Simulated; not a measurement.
Program: an electronic-structure code. Geometries: PBE0-D4/def2-TZVP. ΔE: electronic, gas phase. CBS: MP2 limit from def2 TZ/QZ plus the TZ coupled-cluster correction, frozen cores. DFT in def2-TZVPP. For Se outer-core shells are correlated without core-valence functions, which leaves a few kJ/mol of doubt a bond. Scalar relativity is left out up to krypton. One conformer a species, not always the lowest.

Consider the redistribution: `[SiH3]B(Cl)[SeH]` + `C=NBC` → `C=NB[SeH]` + `CB([SiH3])Cl`.

| level | ΔE (kJ/mol) | difference from CCSD(T)/CBS |
| --- | --- | --- |
| PBE-D4 | 18.8 | 1.2 |
| PBE0-D4 | 15.8 | -1.8 |
| ωB97M-V | 14.0 | -3.6 |
| PBE | 18.1 | 0.5 |
| r2SCAN | 16.2 | -1.4 |
| CCSD(T)/def2-TZVPP | 16.9 | -0.7 |
| SCS-MP2/def2-QZVPP | 16.4 | -1.2 |
| HF/CBS(def2) | 4.6 | -13.0 |
| MP2/CBS(def2) | 18.5 | 0.9 |
| CCSD/CBS(def2) | 15.3 | -2.3 |
| CCSD(T)/CBS | 17.6 | 0 |

Largest T1 diagnostic among the species: 0.014.

In def2-TZVPP, CCSD(T) changes the Hartree–Fock value by +12.1 kJ/mol (the triples alone add +2.3 kJ/mol) and MP2 changes it by +13.1 kJ/mol.

CCSD(T)/CBS has its own doubt, a few kJ/mol and more with outer-core shells, so smaller differences from it don't rank the levels.

Wall times of runs on species here (8 to 10 atoms): PBE-D4/def2-TZVPP single point (4 runs), 1.4 to 4.9 s each on 2 to 4 threads; PBE0-D4/def2-TZVP vibrational analysis (3 runs), 61 s to 7.9 min each on 2 threads. They ran on Arm Neoverse V1 or Intel Xeon 6975P-C (where recorded). Some hosts were shared, so the times are rough. The program was a development build.
